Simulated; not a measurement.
A set of 12 reactions (ligand exchange), with CCSD(T)/CBS values in kJ/mol:

```csv
reaction,ΔE
`[NH2][AlH][AlH2]` + `BO` → `B[O][AlH][NH2]` + `[AlH3]`,-133.2
`C[SiH](N)Cl` + CH₃OH → `CO[SiH](C)N` + HCl,6.3
`N[SiH2][O][GeH3]` + `C[SiH2]O` → `C[SiH2]O[SiH2]N` + `[OH][GeH3]`,-6.0
`C[N](C)[Ga]([Cl])[Cl]` + NH₃ → `[NH2][Ga]([Cl])[Cl]` + `CNC`,8.0
`C#C[SiH2][CH](F)[AlH2]` + H₂S → `C#C[SiH2]S` + `F[CH2][AlH2]`,-39.5
`CN([SiH3])[SiH2]Cl` + `CCN` → `CCN[SiH2]Cl` + `CN[SiH3]`,6.4
`BN[SiH2]OC` + `C=N` → `BN=C` + `CO[SiH2]N`,16.2
`C#[C][GeH2][OH]` + HBr → `[OH][GeH2][Br]` + `C#C`,-72.0
`[SH][Al]([Br])[Br]` + NH₃ → `[NH2][Al]([Br])[Br]` + H₂S,18.9
`CN([SiH3])[SiH2]Cl` + `C=CN[SiH3]` → `C=CN([SiH3])[SiH2]Cl` + `CN[SiH3]`,18.9
`C[BH][GeH3]` + `C[NH][InH2]` → `C[N]([GeH3])[InH2]` + `BC`,-17.7
`C/C=C\BCl` + `N=C=O` → `O=C=NBCl` + `C=CC`,-77.5
```

Computed with an electronic-structure code on PBE0-D4/def2-TZVP structures; ΔE is electronic, products minus reactants. CBS: MP2 limit from def2 TZ/QZ plus the TZ coupled-cluster correction, frozen cores. This one scheme is used for every species. DFT in def2-TZVPP. def2 core potentials past Kr. For Br, Ga, Ge, In outer-core shells are correlated without core-valence functions, which leaves a few kJ/mol of doubt a bond. Scalar relativity is left out up to krypton. One conformer a species, not always the lowest.

(1) Give the mean, mean absolute and largest difference (level minus CCSD(T)/CBS, kJ/mol) for: r2SCAN-D4, PBE0-D4, ωB97X-V, B2PLYP, PBE, r2SCAN, MP2/def2-TZVPP, SCS-MP2/def2-TZVPP, CCSD/def2-TZVPP, CCSD(T)/def2-TZVPP, HF/def2-QZVPP, MP2/def2-QZVPP, SCS-MP2/def2-QZVPP, MP2/CBS(def2). (Estimate.)

The largest T1 diagnostic in the set is 0.018, for `N=C=O` (customary mark 0.02).

CCSD(T)/CBS is a level of theory with its own doubt, and the functionals carry their triple-zeta basis error, so these figures describe this set and don't rank the functionals.

## Answers

(1) Computed: 
| level | mean | mean absolute | largest |
| --- | --- | --- | --- |
| r2SCAN-D4 | -0.6 | 4.6 | -17.2 |
| PBE0-D4 | 2.1 | 6.3 | 15.8 |
| ωB97X-V | -0.9 | 2.5 | -6.3 |
| B2PLYP | -3.2 | 4.4 | -9.6 |
| PBE | 2.6 | 9.2 | 24.6 |
| r2SCAN | -0.7 | 4.8 | -17.6 |
| MP2/def2-TZVPP | -1.4 | 3.2 | -10.6 |
| SCS-MP2/def2-TZVPP | -2.4 | 4.2 | -11.2 |
| CCSD/def2-TZVPP | -0.8 | 2.6 | -5.8 |
| CCSD(T)/def2-TZVPP | 0.4 | 2.1 | 5.3 |
| HF/def2-QZVPP | -8.0 | 11.5 | -28.0 |
| MP2/def2-QZVPP | -1.8 | 2.9 | -12.4 |
| SCS-MP2/def2-QZVPP | -2.7 | 3.8 | -13.0 |
| MP2/CBS(def2) | -1.8 | 3.3 | -12.6 |

Wall times of runs on species here (2 to 14 atoms): PBE0-D4/def2-TZVPP single point (44 runs), 0.2 to 13 s each on 2 to 4 threads, plus one NVIDIA H100 GPU for 3 of the runs; wB97X-V/def2-TZVPP single point (44 runs), 0.45 to 28 s each on 2 to 4 threads, plus one NVIDIA H100 GPU for 3 of the runs; CCSD(T)/def2-TZVPP single point (44 runs), 0.25 s to 12 min each on 2 to 4 threads, plus one NVIDIA H100 GPU for 7 of the runs; PBE0-D4/def2-TZVP vibrational analysis (36 runs), 1.5 s to 3.2 min each on 2 to 4 threads, plus one NVIDIA H100 GPU for 3 of the runs. They ran on various AMD EPYC, Arm Neoverse and Intel Xeon processors (where recorded). Some hosts and some GPUs were shared, and the program was a development build.
